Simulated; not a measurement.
Results of a calculation; reference values are marked as such.
Correlation energies from several functionals, in hartree. Species: N [He] 2s2 2p3; Mo [Kr] 4d5 5s1. Level of theory: non-relativistic Kohn-Sham, exchange-only PBE, spin-polarised, spherical densities, point nucleus (a radial shooting solver on a logarithmic mesh with Libxc functionals). Every spin shell is full or empty, so the densities are truly spherical. Functionals are evaluated on that one density, not self-consistently.

[
 {"functional": "PW92", "N": "-0.42535", "Mo": "-3.8119"},
 {"functional": "PZ", "N": "-0.41980", "Mo": "-3.8047"},
 {"functional": "Chachiyo", "N": "-0.41174", "Mo": "-3.7561"},
 {"functional": "PBE", "N": "-0.17732", "Mo": "-2.0778"},
 {"functional": "LYP", "N": "-0.19201", "Mo": "-1.9974"},
 {"functional": "P86", "N": "-0.19474", "Mo": "-2.3595"},
 {"functional": "PW91", "N": "-0.19564", "Mo": "-2.2518"},
 {"functional": "OP (B88)", "N": "-0.19251", "Mo": "-1.9276"},
 {"functional": "TPSS", "N": "-0.18231", "Mo": "-2.0742"},
 {"functional": "SCAN", "N": "-0.17997", "Mo": "-2.0842"},
 {"functional": "r2SCAN", "N": "-0.18102", "Mo": "-2.1018"},
 {"functional": "B95", "N": "-0.18971", "Mo": "-2.5012"},
 {"functional": "Tao-Mo", "N": "-0.15112", "Mo": "-1.9947"}
]

Time and hardware: of two timed runs behind this, the shorter took 0.14 s of wall time and the longer 0.28 s, on one thread (processor not recorded).
